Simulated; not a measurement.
Bk+, configuration [Hg] 5f10 6p5 7s1 (not the ground configuration).

Calculated with a radial shooting solver on a logarithmic mesh with Libxc functionals: Dirac Kohn-Sham, BP86, spin-unpolarised, spherical densities, finite nucleus; open shells fill j = l - 1/2 first; Fermi nuclear charge, rms radius 5.82 fm (estimated from 0.836 A^(1/3) + 0.57 fm).

Energy parts (eV):
| part | energy |
|---|---|
| total | -876242.98 |
| kinetic | 1104832.52 |
| electron-nucleus | -2290660.25 |
| Hartree | 324055.96 |
| exchange-correlation | -14471.21 |

Orbitals (lengths in bohr, moments of r in powers of bohr):
| orbital | occ. | eigenvalue (eV) | <1/r> | <r^2> | <r> |
|---|---|---|---|---|---|
| 1s1/2 | 2 | -131716.5 | 135.0 | 0.0002249 | 0.01260 |
| 2s1/2 | 2 | -25110.58 | 34.58 | 0.003282 | 0.05202 |
| 2p1/2 | 2 | -24292.40 | 34.61 | 0.002229 | 0.04176 |
| 2p3/2 | 4 | -19294.63 | 24.24 | 0.003387 | 0.05270 |
| 3s1/2 | 2 | -6447.386 | 12.51 | 0.02127 | 0.1358 |
| 3p1/2 | 2 | -6066.211 | 12.43 | 0.01897 | 0.1271 |
| 3p3/2 | 4 | -4898.786 | 9.678 | 0.02502 | 0.1466 |
| 3d3/2 | 4 | -4293.415 | 9.582 | 0.01865 | 0.1260 |
| 3d5/2 | 6 | -4064.014 | 9.059 | 0.02024 | 0.1317 |
| 4s1/2 | 2 | -1694.678 | 5.367 | 0.09752 | 0.2937 |
| 4p1/2 | 2 | -1518.476 | 5.262 | 0.09650 | 0.2909 |
| 4p3/2 | 4 | -1206.089 | 4.319 | 0.1228 | 0.3287 |
| 4d3/2 | 4 | -925.7501 | 4.144 | 0.1205 | 0.3234 |
| 4d5/2 | 6 | -869.4037 | 3.960 | 0.1286 | 0.3344 |
| 4f5/2 | 6 | -500.2167 | 3.712 | 0.1186 | 0.3190 |
| 4f7/2 | 8 | -484.8886 | 3.643 | 0.1224 | 0.3243 |
| 5s1/2 | 2 | -386.9468 | 2.419 | 0.4057 | 0.6022 |
| 5p1/2 | 2 | -315.5451 | 2.308 | 0.4350 | 0.6222 |
| 5p3/2 | 4 | -237.0983 | 1.950 | 0.5548 | 0.7029 |
| 5d3/2 | 4 | -132.2891 | 1.728 | 0.6842 | 0.7759 |
| 5d5/2 | 6 | -120.6573 | 1.655 | 0.7351 | 0.8041 |
| 6s1/2 | 2 | -59.7563 | 1.000 | 2.010 | 1.340 |
| 6p1/2 | 2 | -39.0742 | 0.8819 | 2.543 | 1.502 |
| 6p3/2 | 3 | -27.2422 | 0.7249 | 3.570 | 1.777 |
| 5f5/2 | 6 | -9.6312 | 1.089 | 2.000 | 1.255 |
| 7s1/2 | 1 | -9.4644 | 0.3458 | 14.65 | 3.616 |
| 5f7/2 | 4 | -8.2427 | 1.048 | 2.223 | 1.314 |

The highest occupied level is 5f7/2 at -8.243 eV. The electron density at the nucleus is 9.456e+06 e/bohr^3.

Timing: the calculation behind this took 0.24 s of wall time on one thread (processor not recorded).
